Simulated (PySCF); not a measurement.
Here is a job for PySCF.
```python
from pyscf import gto, scf, dft

mol = gto.Mole()
mol.atom = '''
    C     1.61539525    0.63943463   -0.03512315
    C     0.21878868    0.89346518    0.00021965
    S    -0.81137019   -0.79030408    0.02102048
    H    -1.99136572   -0.17871072   -0.04841009
    H    -0.12927624    1.36835515    0.91318129
    H    -0.17336809    1.36397293   -0.89715921
    H     2.16151512    0.45934979    0.87196639
    H     2.10931445    0.43449933   -0.96648507
'''
mol.basis = '6-31g'
mol.spin = 1
mol.verbose = 5
mol.build()

mf = dft.UKS(mol)
mf.xc = 'scan'
mf.kernel()
mf.analyze()
```

Problem. Estimate the total energy that SCAN/6-31G (PySCF) returns for this input.

Solution. -477.2690 Eh

Problem. What number of basis functions does SCAN/6-31G give?

Solution. 41

These values belong to the state on which the SCF converged, which isn't shown to be the lowest.
